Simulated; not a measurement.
Values are calculated unless marked as measured or tabulated.
The radium ion Ra21+, 67 electrons, occupied as [Kr] 4d10 4f14 5s2 5p5.

Code: a radial shooting solver on a logarithmic mesh with Libxc functionals. Model: Dirac Kohn-Sham, relativistic LDA (MacDonald-Vosko exchange, VWN5 correlation), spin-unpolarised, spherical densities, finite nucleus; open shells fill j = l - 1/2 first; Fermi nuclear charge, rms radius 5.7211 fm.

Energy parts (hartree):
total: -24807.3522
kinetic: 29577.8993
electron-nucleus: -62190.6418
Hartree: 8157.6273
exchange-correlation: -352.2370

Orbitals (lengths in bohr, moments of r in powers of bohr; r(90%) holds 90 % of the orbital's charge):
| orbital | occ. | eigenvalue (hartree) | <r> | <r^4> | <r^2> | r(90%) |
|---|---|---|---|---|---|---|
| 1s1/2 | 2 | -3807.148 | 0.01464 | 2.523e-07 | 0.0002994 | 0.0270 |
| 2s1/2 | 2 | -714.3452 | 0.06073 | 0.00003493 | 0.004437 | 0.0957 |
| 2p1/2 | 2 | -689.3768 | 0.04943 | 0.00002019 | 0.003082 | 0.0832 |
| 2p3/2 | 4 | -578.0401 | 0.05906 | 0.00003543 | 0.004249 | 0.0959 |
| 3s1/2 | 2 | -190.3414 | 0.1577 | 0.001242 | 0.02862 | 0.233 |
| 3p1/2 | 2 | -178.8542 | 0.1484 | 0.001059 | 0.02579 | 0.224 |
| 3p3/2 | 4 | -153.4360 | 0.1658 | 0.001597 | 0.03195 | 0.248 |
| 3d3/2 | 4 | -134.7267 | 0.1432 | 0.001019 | 0.02406 | 0.223 |
| 3d5/2 | 6 | -129.4124 | 0.1484 | 0.001149 | 0.02571 | 0.229 |
| 4s1/2 | 2 | -59.44721 | 0.3436 | 0.02550 | 0.1334 | 0.492 |
| 4p1/2 | 2 | -54.30226 | 0.3423 | 0.02612 | 0.1335 | 0.496 |
| 4p3/2 | 4 | -47.75009 | 0.3771 | 0.03798 | 0.1615 | 0.545 |
| 4d3/2 | 4 | -39.38702 | 0.3747 | 0.04027 | 0.1617 | 0.555 |
| 4d5/2 | 6 | -38.15107 | 0.3852 | 0.04470 | 0.1707 | 0.570 |
| 4f5/2 | 6 | -27.13377 | 0.3760 | 0.04832 | 0.1654 | 0.583 |
| 4f7/2 | 8 | -26.81817 | 0.3811 | 0.05071 | 0.1698 | 0.591 |
| 5s1/2 | 2 | -24.66412 | 0.6930 | 0.3909 | 0.5348 | 0.970 |
| 5p1/2 | 2 | -22.60030 | 0.7140 | 0.4473 | 0.5694 | 1.00 |
| 5p3/2 | 3 | -20.82334 | 0.7708 | 0.6025 | 0.6630 | 1.08 |

The highest occupied level is 5p3/2 at -566.63 eV. Summed over all electrons, <r^2> = 9.919 bohr^2, which gives a Langevin (diamagnetic) susceptibility term of -7.86 x 10^-6 cm^3/mol. For comparison, the ionisation energy in NIST's Atomic Spectra Database is 600 eV (theoretical). In exact Kohn-Sham theory the highest level is minus the ionisation energy, but local and semilocal functionals leave it too shallow, through self-interaction and a potential that decays too fast; potentials with the right tail come closer. The density falls to 0.001 e/bohr^3 at r = 1.67 bohr.

Beside tabulated values, note that spin-unpolarised runs miss the spin-polarisation part of the exchange energy of open shells.

Timing: the run behind this took 0.19 s on one thread (processor not recorded).
